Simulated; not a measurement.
Name a neutral molecule of C, Ge, O, Si and H with HOMO–LUMO gap (PBE/def2-TZVPP) between 6.00 and 6.30 eV and size of the dipole moment (B3LYP/def2-TZVPP) between 1.75 and 2.05 D (PBE0-D4/def2-TZVP geometry).

`C[SiH2][O][GeH2][CH3]` (6.15 eV, 1.93 D). Other molecules can fit too; these were computed, each in one conformer that needn't be the lowest.

B3LYP here is the variant with VWN-RPA as its local correlation; programs differ in this.

Wall time of a run on this molecule: PBE0-D4/def2-TZVP relaxation, 85 s. It ran on one NVIDIA H100 GPU, with 2 threads of AMD EPYC 7R13. Shared host and GPU; development build.
